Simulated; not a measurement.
Reactions of Cl2Ge2H4 (`[Cl][GeH2][GeH2][Cl]`).

Isolated molecules relaxed with PBE0-D4/def2-TZVP; ΔE leaves out vibrations. CBS: MP2 limit from def2 TZ/QZ plus the TZ coupled-cluster correction, frozen cores. This one scheme is used for every species. For Ge outer-core shells are correlated without core-valence functions, which leaves a few kJ/mol of doubt a bond. Scalar relativity is left out up to krypton. One conformer a species, not always the lowest.

(1) Order these by ΔE at CCSD(T)/CBS, lowest first. (An estimate is asked.)
A. `[Cl][GeH2][GeH2][Cl]` + `CF` → `F[CH2][GeH2][Cl]` + `[Cl][GeH3]`
B. `[Cl][GeH2][GeH2][Cl]` + `CB[SiH3]` → `[CH3][GeH2][Cl]` + `[SiH3][BH][GeH2][Cl]`
C. `[Cl][GeH2][GeH2][Cl]` + `CCF` → `[F][GeH2][Cl]` + `C[CH2][GeH2][Cl]`
D. `[Cl][GeH2][GeH2][Cl]` + `CBF` → `C[BH][GeH2][Cl]` + `[F][GeH2][Cl]`
E. `[Cl][GeH2][GeH2][Cl]` + `OC(F)(F)F` → `FC(F)(F)[O][GeH2][Cl]` + `[Cl][GeH3]`

Largest T1 diagnostic: 0.012, for `[SiH3][BH][GeH2][Cl]`.

## Answers

(1) C (-104.7 kJ/mol), E (-6.9 kJ/mol), B (+31.6 kJ/mol), A (+56.3 kJ/mol), D (+117.4 kJ/mol).

Wall-clock times of runs on species here: PBE0-D4/def2-TZVP vibrational analysis (11 runs), 7.5 s to 6.1 min each. They ran on 2 to 4 threads of AMD EPYC 7R13 or Arm Neoverse V2 (where recorded). Some shared hosts; development build.
